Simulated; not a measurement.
Reactions of F2H4SSi2, SMILES `F[SiH](F)S[SiH3]`.

Gas-phase electronic energies from the program, PBE0-D4/def2-TZVP geometries. CBS: MP2 limit from def2 TZ/QZ plus the TZ coupled-cluster correction, frozen cores. This one scheme is used for every species. Functionals use def2-TZVPP. Open shells (•) are unrestricted, without spin–orbit coupling. Each species was taken in one conformer, which may not be the lowest.

```
                                                                            reaction  PBE-D4 (kJ/mol)  MP2/CBS(def2) (kJ/mol)  CCSD(T)/CBS(def2) (kJ/mol)
                                    `F[SiH](F)S[SiH3]` → `F[SiH](F)[S]`• + `[SiH3]`•              380                     413                         392
                                             `F[SiH](F)S[SiH3]` → `F[SiH2][SiH](F)S`               83                     107                          98
                                    `F[SiH](F)S[SiH3]` + H₂ → `F[SiH2]F` + `[SiH3]S`               59                      60                          52
`F[SiH](F)S[SiH3]` + `[CH3][Al]([F])[SH]` → `[CH3][Al]([F])[S][SiH3]` + `F[SiH](F)S`                2                       1                           2
                   `F[SiH](F)S[SiH3]` + `O[SiH2]S` → `F[SiH](F)O[SiH2]S` + `[SiH3]S`              -48                     -62                         -67
                                    `F[SiH](F)S[SiH3]` + H₂ → `F[SiH2]S[SiH3]` + H–F              125                     133                         130
                       `F[SiH](F)S[SiH3]` + `OC(S)S` → `OC(S)S[SiH3]` + `F[SiH](F)S`                3                       3                           3
                 `F[SiH](F)S[SiH3]` + `OC(O)(O)O` → `OC(O)(O)O[SiH3]` + `F[SiH](F)S`               -6                     -15                         -18
```

Largest T1 diagnostic: 0.015, for `[SiH3]`•.

Wall-clock times of runs on species here (2 to 12 atoms): PBE-D4/def2-TZVPP single point (18 runs), 0.1 to 13 s each on 2 to 4 threads; PBE0-D4/def2-TZVPP single point (18 runs), 0.05 to 11 s each on 2 to 4 threads; CCSD(T)/def2-TZVPP single point (18 runs), 0.1 s to 6.5 min each on 2 to 4 threads, plus one NVIDIA H100 GPU for one of the runs; PBE0-D4/def2-TZVP vibrational analysis (13 runs), 0.15 s to 8.5 min each on 2 to 4 threads. They ran on various AMD EPYC and Arm Neoverse processors (where recorded). Some hosts and some GPUs were shared, so the times are rough. The program was a development build.
